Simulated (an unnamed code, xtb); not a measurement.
**Two structures of C2HAlNaO**

Structure a: a doublet given by its coordinates. Structure b: a doublet given by its coordinates. Both are isolated molecules in the gas phase, relaxed with B3LYP/6-31G*.

a (Å):

```xyz
6

C    -1.6599   -0.7135   -0.6908
C    -0.4936   -0.6193   -1.0398
Al    1.4055   -0.4783   -1.4072
Na    4.1360   -0.1998   -3.1538
O     2.1378   -0.3401   -2.9062
H    -2.6876   -0.7947   -0.4111
```

Close contacts (Å): C1–C2 1.22, C2–Al3 1.94, Al3–Na4 3.25, Al3–O5 1.67, Na4–O5 2.02, C1–H6 1.07.

b (Å):

```xyz
6

C     0.0585   -0.6994   -1.6634
C     0.4498   -0.4623   -0.4124
Al    2.1374    0.1196   -1.3219
Na   -0.7503   -1.1589   -3.8031
O     0.9590   -0.4282   -2.7069
H    -0.0892   -0.6038    0.5133
```

Close contacts (Å): C1–C2 1.33, C1–Na4 2.33, C1–O5 1.40, C2–Al3 2.00, Al3–O5 1.90, Na4–O5 2.16, C2–H6 1.08.

Task: Estimate E(b) − E(a) at the level CCSD(T)/def2-SVP + ΔMP2/def2-TZVPP.

Result: Calculated at CCSD(T)/def2-SVP + ΔMP2/def2-TZVPP: E(b) − E(a) = +21.6 kcal/mol, so structure a lies lower.

How the difference moves with the method:

| level | geometry | E(b) − E(a) (kcal/mol) | departure from the last row (kcal/mol) | job, with rough time for the two |
| --- | --- | --- | --- | --- |
| B3LYP/6-31G* | B3LYP/6-31G* | +13.9 | −7.8 | optimisation, 2.3 min |
| HF/def2-SVP | B3LYP/6-31G* | +27.8 | +6.2 | part of the CCSD(T) run |
| MP2/def2-SVP | B3LYP/6-31G* | +24.5 | +2.8 | part of the CCSD(T) run |
| CCSD(T)/def2-SVP | B3LYP/6-31G* | +18.6 | −3.1 | single point |
| CCSD(T)/def2-SVP + ΔMP2/def2-TZVPP | B3LYP/6-31G* | +21.6 |  | single point, 74 s |

The levels shown agree on the order. The largest departure from CCSD(T)/def2-SVP + ΔMP2/def2-TZVPP is that of B3LYP/6-31G*, 7.8 kcal/mol. Levels run at GFN2-xTB geometries aren't shown. The last row adds to CCSD(T) the change of the MP2 difference between the two basis sets, here +3.1 kcal/mol, a large step that makes the value less sure.

With harmonic frequencies from B3LYP/6-31G* (ideal gas, rigid rotor, one conformer each, 298.15 K, 1 atm): on the last row, ΔE + ΔZPE = +21.9 kcal/mol. A mode under 50 cm⁻¹ makes harmonic enthalpies and free energies unreliable, so none is given.

Open shells are spin-unrestricted. The correlated steps freeze 9 core orbitals; the last core shell of Na is correlated, in a basis made for valence electrons. Codes used: unnamed code; the last row on 1 thread of Arm Neoverse V2 on a shared host.

Timing: 14 timed runs behind this (inputs of 6 atoms), on one thread of Arm Neoverse V2. The machines were shared with other jobs. The unnamed code was a development build.
